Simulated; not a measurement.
Results of a calculation; reference values are marked as such.
Effect of the nuclear size on neutral mendelevium, [Rn] 5f13 7s2. Level of theory: Dirac Kohn-Sham, LDA (Slater exchange, Perdew-Wang correlation), spin-unpolarised, spherical densities, finite nucleus; open shells are shared between the two j in proportion to 2j + 1; Fermi nuclear charge, rms radius 5.89 fm (a radial shooting solver on a logarithmic mesh with Libxc functionals). The rms radius is varied about that value; shifts are against it.

rms radius (fm)  total energy shift (eV)  density at nucleus (e/bohr^3)  1s1/2 shift (meV)  2s1/2 shift (meV)  5p1/2 shift (meV)  6s1/2 shift (meV)  6p1/2 shift (meV)  7s1/2 shift (meV)  7p1/2 (empty) shift (meV)
4.8669                              -285                      1.514e+07            -107000             -19900              -34.5              -68.7             -0.999              -2.89                       1.88
5.4266                              -131                      1.401e+07             -49300              -9190              -16.0              -31.7             -0.468              -1.33                      0.867
5.8921                                 0                      1.322e+07              0.000              0.000              0.000              0.000              0.000              0.000                      0.000
6.4224                               154                      1.244e+07              57600              10700               18.7               36.9              0.563               1.55                      -1.01
7.0175                               330                      1.168e+07             124000              23100               40.4               79.4               1.23               3.34                      -2.17

Slopes of the eigenvalues against <r^2> in GHz/fm^2, as finite differences over the two radii next to the reference (eigenvalue slopes, not the field-shift constants of lines): 1s1/2 2190000, 2s1/2 408000, 5p1/2 711, 6s1/2 1410, 6p1/2 21.1, 7s1/2 59.2, 7p1/2 (empty) -38.5.

Cost: 5 timed runs behind this took 0.21 to 0.22 s of wall time each (median 0.22 s), on one thread (processor not recorded).
